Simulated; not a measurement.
Reactions of C5H9B, SMILES `C#CCBCC`.

Program: an electronic-structure code. Geometries: PBE0-D4/def2-TZVP. ΔE: electronic, gas phase. CBS: MP2 limit from def2 TZ/QZ plus the TZ coupled-cluster correction, frozen cores. This one scheme is used for every species. def2 core potentials past Kr. For Se, Sn outer-core shells are correlated without core-valence functions, which leaves a few kJ/mol of doubt a bond. Scalar relativity is left out up to krypton. One conformer a species, not always the lowest.

Q: Order these by ΔE at CCSD(T)/CBS, lowest first. (Estimate.)
A. `C#CCBCC` + H₂Se → `CCB[SeH]` + `C#CC`
B. `C#CCBCC` + `NCN` → `CCNCN` + `BCC#C`
C. `C#CCBCC` + `[SiH3]NCS` → `CCBN[SiH3]` + `C#CCCS`
D. `C#CCBCC` + `BC[CH2][ZnH]` → `BCBCC#C` + `CC[CH2][ZnH]`
E. `C#CCBCC` + `CN[SiH2]F` → `C#CN(C)[SiH2]F` + `CBCC`
F. `C#CCBCC` + `[SnH4]` → `CC[BH][SnH3]` + `C#CC`

A: C (-165.4 kJ/mol), A (-87.4 kJ/mol), D (-27.5 kJ/mol), F (+8.2 kJ/mol), E (+29.4 kJ/mol), B (+71.3 kJ/mol).

Largest T1 diagnostic: 0.016, for `BCBCC#C`.

Wall times of runs on species here: PBE0-D4/def2-TZVP vibrational analysis (9 runs), 4.5 s to 4.3 min each. They ran on 2 to 4 threads of various AMD EPYC, Arm Neoverse and Intel Xeon processors (where recorded). Some shared hosts; development build.
